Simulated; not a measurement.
# Two structures, one formula

The two ends of one reaction step of CH9BO2, singlet (PBE0-D4/def2-TZVP).

A:

| atom | x (Å) | y (Å) | z (Å) |
| --- | --- | --- | --- |
| B1 | -0.6092 | -0.6754 | 0.3947 |
| C2 | -0.1603 | 0.3430 | 1.5336 |
| H3 | 0.2905 | -1.3965 | -0.0357 |
| H4 | -1.6145 | -1.3143 | 0.6087 |
| H5 | -0.1772 | 0.4535 | -1.3835 |
| O6 | -1.0296 | 0.2471 | -0.9153 |
| H7 | 1.5061 | -0.4154 | -1.0610 |
| O8 | 1.4481 | 0.2901 | -1.7257 |
| H9 | -0.9700 | 1.0113 | 1.8429 |
| H10 | 0.6936 | 0.9744 | 1.2560 |
| H11 | 0.1485 | -0.2159 | 2.4234 |
| H12 | -1.5709 | -0.2847 | -1.5071 |
| H13 | 2.0450 | 0.9829 | -1.4310 |

B:

```
13
angstrom
B -1.6391 -1.5437 -0.4618
C 1.0462 0.7409 1.6345
H -0.8051 -1.9416 0.2948
H -2.6790 -2.1102 -0.6499
H 0.4165 0.4103 -1.5394
O -1.3629 -0.3927 -1.1163
H 1.5122 -0.0987 1.1190
O 1.2268 0.8085 -1.8795
H 0.0892 0.9708 1.1667
H 1.6977 1.6138 1.5825
H 0.8859 0.4779 2.6795
H -2.0522 -0.1081 -1.7228
H 1.6637 1.1728 -1.1074
```

Computed with an electronic-structure code (basis: def2-TZVPP); correlated methods freeze the cores. B3LYP uses VWN-RPA correlation.

**Question.** Which structure is lower at CCSD(T), and by how much? (To be estimated.)

**Answer.** By the calculation: B, by 69.0 kJ/mol (electronic energy, against the other). By their contacts, A is a complex of CH₇BO ([CH3][BH2][OH2]) + H₂O and B is a complex of BH₃O ([BH2][OH]) + CH₄ + H₂O.

All methods give the same order:

```json
{"method": "SPW92", "E(B) − E(A) (kJ/mol)": "-4.7"}
{"method": "PBE-D4", "E(B) − E(A) (kJ/mol)": "-53.1"}
{"method": "BLYP-D4", "E(B) − E(A) (kJ/mol)": "-78.8"}
{"method": "r2SCAN-D4", "E(B) − E(A) (kJ/mol)": "-59.4"}
{"method": "B97M-V", "E(B) − E(A) (kJ/mol)": "-67.5"}
{"method": "PBE0-D4", "E(B) − E(A) (kJ/mol)": "-54.7"}
{"method": "B3LYP-D4", "E(B) − E(A) (kJ/mol)": "-77.4"}
{"method": "r2SCAN0-D4", "E(B) − E(A) (kJ/mol)": "-59.4"}
{"method": "BHLYP-D4", "E(B) − E(A) (kJ/mol)": "-81.3"}
{"method": "CAM-B3LYP-D4", "E(B) − E(A) (kJ/mol)": "-71.8"}
{"method": "wB97X-V", "E(B) − E(A) (kJ/mol)": "-67.7"}
{"method": "wB97M-V", "E(B) − E(A) (kJ/mol)": "-64.5"}
{"method": "B2PLYP", "E(B) − E(A) (kJ/mol)": "-79.4"}
{"method": "PBE-QIDH", "E(B) − E(A) (kJ/mol)": "-58.8"}
{"method": "RPA on PBE", "E(B) − E(A) (kJ/mol)": "-75.6"}
{"method": "HF", "E(B) − E(A) (kJ/mol)": "-124.2"}
{"method": "MP2", "E(B) − E(A) (kJ/mol)": "-66.2"}
{"method": "CCSD", "E(B) − E(A) (kJ/mol)": "-75.7"}
{"method": "CCSD(T)", "E(B) − E(A) (kJ/mol)": "-69.0"}
```

T1 diagnostic: at most 0.011.

Labels in which every atom is bracketed show which atoms are joined, not bond orders.

For scale, one of the runs: CCSD(T)/def2-TZVPP, 250 basis functions (an equivalent command: `dft run in.yaml --threads 4`). The run took 33 s on 4 CPU threads (shared host), with 6.1 GiB of host memory at its peak.
